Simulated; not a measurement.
Consider the isomerisation: `CO[SiH](N)S` → `NC(O)S[SiH3]`.

Computed with an electronic-structure code on PBE0-D4/def2-TZVP structures; ΔE is electronic, products minus reactants. CBS: MP2 limit from def2 TZ/QZ plus the TZ coupled-cluster correction, frozen cores. DFT in def2-TZVPP. B3LYP here is the variant with VWN-RPA as its local correlation; programs differ in this. Each species was taken in one conformer, which may not be the lowest.

| level | ΔE (kcal/mol) | difference from CCSD(T)/CBS |
| --- | --- | --- |
| PBE0-D4 | 55.6 | -3.7 |
| B3LYP-D4 | 58.8 | -0.5 |
| ωB97M-V | 58.7 | -0.6 |
| HF/def2-TZVPP | 63.6 | 4.3 |
| SCS-MP2/def2-TZVPP | 60.0 | 0.7 |
| HF/def2-QZVPP | 64.2 | 4.9 |
| MP2/def2-QZVPP | 60.6 | 1.3 |
| SCS-MP2/def2-QZVPP | 60.6 | 1.3 |
| HF/CBS(def2) | 64.3 | 5.0 |
| MP2/CBS(def2) | 60.7 | 1.4 |
| CCSD(T)/CBS | 59.3 | 0 |

Largest T1 diagnostic among the species: 0.012.

From PBE to PBE0 (25 % exact exchange), in def2-TZVPP and without D4, ΔE moves by +2.5 kcal/mol. In def2-TZVPP, CCSD(T) changes the Hartree–Fock value by −5.0 kcal/mol (the triples alone add −1.3 kcal/mol) and MP2 changes it by −3.6 kcal/mol.

CCSD(T)/CBS has its own doubt, a few kJ/mol and more with outer-core shells, so smaller differences from it don't rank the levels.

Wall-clock times of runs on species here (12 atoms): PBE0-D4/def2-TZVPP single point (2 runs), 1.2 to 2.5 s each; CCSD(T)/def2-TZVPP single point (2 runs), 59 s to 1.9 min each. They ran on 4 threads of AMD EPYC 9R45 or Intel Xeon Platinum 8488C. The hosts were shared with other jobs. The program was a development build.
